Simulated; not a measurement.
Compare A (`C[C@H]1[SiH2][C@@H]1Cl`) with its isomer B (`C[Si@H]1C[C@H]1Cl`).

Gas-phase electronic energies from the program, PBE0-D4/def2-TZVP geometries. CBS: MP2 limit from def2 TZ/QZ plus the TZ coupled-cluster correction, frozen cores. DFT in def2-TZVPP. B3LYP here is the variant with VWN-RPA as its local correlation; programs differ in this.

Question: Which is lower in electronic energy at CCSD(T)/CBS, and by how much? (Best estimate.)

Answer: The calculation gave: B, by 11.0 kcal/mol.

Question: Give E(B) − E(A) in kcal/mol with r2SCAN-D4, HF/def2-TZVPP, B3LYP-D4, CCSD/def2-TZVPP, B2PLYP, CCSD(T)/def2-TZVPP, MP2/def2-TZVPP. (An estimate is asked.)

Answer: The calculation gave: r2SCAN-D4 -11.7, HF/def2-TZVPP -10.8, B3LYP-D4 -10.9, CCSD/def2-TZVPP -10.7, B2PLYP -11.0, CCSD(T)/def2-TZVPP -10.6, MP2/def2-TZVPP -10.9. None reverses the order clearly.

Largest T1 diagnostic: 0.011.

Wall times of runs on species here (12 atoms): PBE0-D4/def2-TZVPP single point (2 runs), 3.8 to 4.1 s each; PBE0-D4/def2-TZVP vibrational analysis, 11 min. They ran on 4 threads of Arm Neoverse V1 (where recorded). Some hosts were shared, and the program was a development build.
